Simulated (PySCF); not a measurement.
# Spinor energies of Lr⁷³⁺ (lawrencium, charge +73)

Start: [Ar] 3d10 4s2. Calculated with PySCF 2.14 in an uncontracted even-tempered set (15 s from 16 bohr⁻², ratio 2.8; 14 p from 20 bohr⁻², ratio 2.8; 8 d from 36 bohr⁻², ratio 2.8; 4 f from 79 bohr⁻², ratio 3): generalised Hartree-Fock with the X2C-1e Hamiltonian and a Gaussian nucleus; one run each with spin-orbit coupling (SO) switched off, then screened by Boettger's factors.

```csv
spinor shell,electrons,"ε, spin-free (eV)","ε, screened SO (eV)",weight of nominal j (screened SO),"rms radius, screened SO (bohr)"
1s1/2,2,-159211.7,-159054.3,1.000,0.0127
2s1/2,2,-35379.2,-35331.6,1.000,0.0515
2p1/2,2,-29182.4,-34375.8,1.000,0.0426
2p3/2,4,-29182.4,-27524.4,1.000,0.0537
3s1/2,2,-12775.8,-12762.7,1.000,0.131
3p1/2,2,-11054.5,-12342.2,1.000,0.123
3p3/2,4,-11054.5,-10628.9,1.000,0.143
3d3/2,4,-9830.0,-10025.7,1.000,0.123
3d5/2,6,-9830.0,-9698.0,1.000,0.127
4s1/2,2,-6257.3,-6254.3,1.000,0.269
```

| quantity | spin-free | screened SO |
| --- | --- | --- |
| E (hartree) | -32354.78788 | -32537.02164 |
| M_J | 0 | 0 |
| ⟨J²⟩ | 0.000 | 0.000 |
| ⟨L²⟩ | 0.000 | 0.300 |
| ⟨S²⟩ | 0.000 | 0.300 |

Breit and QED terms are absent; they matter most for the inner s and p1/2 levels.

Densities and radii are taken from the X2C orbitals without a picture-change correction, which distorts them close to the nucleus.

Without spin-orbit coupling the j labels of p, d and f shells carry no meaning; the spin-free column gives the mean over the occupied spinors of each nl shell.
